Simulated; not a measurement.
Reactions of `BBCCCl`.

Program: an electronic-structure code. Geometries: PBE0-D4/def2-TZVP. ΔE: electronic, gas phase. CCSD(T)/CBS is the MP2 limit (def2-TZVPP, def2-QZVPP) plus CCSD(T) − MP2 in def2-TZVPP, frozen cores. This one scheme is used for every species. DFT in def2-TZVPP. Each species was taken in one conformer, which may not be the lowest.

```json
{"reaction": "`BBCCCl` + `N=CF` → `BN=CF` + `BCCCl`", "PBE0-D4 (kJ/mol)": "-116", "CCSD/CBS(def2) (kJ/mol)": "-114", "ωB97X-V (kJ/mol)": "-114"}
{"reaction": "`BBCCCl` + `C[SiH](O)F` → `BBO[SiH](C)F` + `CCCl`", "PBE0-D4 (kJ/mol)": "-112", "CCSD/CBS(def2) (kJ/mol)": "-121", "ωB97X-V (kJ/mol)": "-119"}
{"reaction": "`BBCCCl` + `BNCC=C` → `BN(B)CC=C` + `BCCCl`", "PBE0-D4 (kJ/mol)": "-92", "CCSD/CBS(def2) (kJ/mol)": "-104", "ωB97X-V (kJ/mol)": "-100"}
{"reaction": "`BBCCCl` + H₂ → `BCCCl` + BH₃", "PBE0-D4 (kJ/mol)": "-7", "CCSD/CBS(def2) (kJ/mol)": "-24", "ωB97X-V (kJ/mol)": "-18"}
{"reaction": "`BBCCCl` + CH₃OH → `BBCOC` + `CCl`", "PBE0-D4 (kJ/mol)": "46", "CCSD/CBS(def2) (kJ/mol)": "49", "ωB97X-V (kJ/mol)": "42"}
{"reaction": "`BBCCCl` + CH₄ → `BBC` + `CCCl`", "PBE0-D4 (kJ/mol)": "4", "CCSD/CBS(def2) (kJ/mol)": "2", "ωB97X-V (kJ/mol)": "3"}
{"reaction": "`BBCCCl` + `OCF` → `FCOCCCl` + `BB`", "PBE0-D4 (kJ/mol)": "80", "CCSD/CBS(def2) (kJ/mol)": "77", "ωB97X-V (kJ/mol)": "70"}
{"reaction": "`BBCCCl` + `[OH][AlH][CH2]S` → `B[O][AlH][CH2]S` + `BCCCl`", "PBE0-D4 (kJ/mol)": "-135", "CCSD/CBS(def2) (kJ/mol)": "-146", "ωB97X-V (kJ/mol)": "-143"}
{"reaction": "`BBCCCl` + H₂ → `BBCC` + HCl", "PBE0-D4 (kJ/mol)": "-73", "CCSD/CBS(def2) (kJ/mol)": "-78", "ωB97X-V (kJ/mol)": "-72"}
{"reaction": "`BBCCCl` + HCl → `BBCl` + `CCCl`", "PBE0-D4 (kJ/mol)": "-88", "CCSD/CBS(def2) (kJ/mol)": "-90", "ωB97X-V (kJ/mol)": "-90"}
```

Q: Give the CCSD(T)/CBS values in the same order. (Estimate.)

A: Computed: -115, -119, -105, -19, 50, 4, 77, -145, -73, -90 kJ/mol.

Largest T1 diagnostic: 0.015, for `BN=CF`.

Wall times of runs on species here (2 to 15 atoms): PBE0-D4/def2-TZVPP single point (24 runs), 0.05 to 4.1 s each; wB97X-V/def2-TZVPP single point (24 runs), 0.15 to 13 s each; MP2/def2-QZVPP single point (17 runs), 3.2 to 36 s each; PBE0-D4/def2-TZVP vibrational analysis (21 runs), 0.15 s to 3.9 min each. They ran on 2 to 4 threads of various AMD EPYC, Arm Neoverse and Intel Xeon processors (where recorded). Some hosts were shared, and the program was a development build.
